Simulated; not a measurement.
Results of a calculation; reference values are marked as such.
Exchange energies: the exact (Fock) value of the Kohn-Sham orbitals and density-functional approximations, as 100 (|E| - |E exact|)/|E exact|, negative where the magnitude is too small. Species: Cd [Kr] 4d10 5s2; Hs2+ [Rn] 5f14 6d5 7s1; Ra [Rn] 7s2; U59+ [Ar] 3d10 4s2 4p3; B2+ [He] 2s1. Code: a radial shooting solver on a logarithmic mesh with Libxc functionals. Model: non-relativistic Kohn-Sham, r2SCAN, spin-polarised, spherical densities, point nucleus; meta-GGA in the generalised Kohn-Sham scheme. Every spin shell is full or empty, so the densities are truly spherical. Functionals are evaluated on that one density, not self-consistently.

| functional | Cd | Hs2+ | Ra | U59+ | B2+ |
|---|---|---|---|---|---|
| exact (hartree) | -148.830 | -561.068 | -401.334 | -297.424 | -3.22623 |
| LDA | -4.91 | -3.34 | -3.70 | -4.90 | -13.39 |
| RPBE | -0.20 | -0.26 | -0.28 | -0.22 | +0.32 |
| PW86 | -0.14 | -0.50 | -0.46 | -0.26 | +0.42 |
| WC | -0.85 | -0.57 | -0.64 | -0.90 | -3.35 |
| AM05 | -4.57 | -3.19 | -3.52 | -4.49 | -10.44 |
| TPSS | -0.25 | -0.51 | -0.49 | -0.38 | +0.36 |
| Tao-Mo | -0.77 | -0.84 | -0.88 | -0.88 | +0.49 |
| TASK | -2.26 | -1.62 | -1.80 | -2.17 | -1.35 |

Run times: 5 timed runs behind this took 0.06 to 0.23 s of wall time each (median 0.17 s), on one thread (processor not recorded).
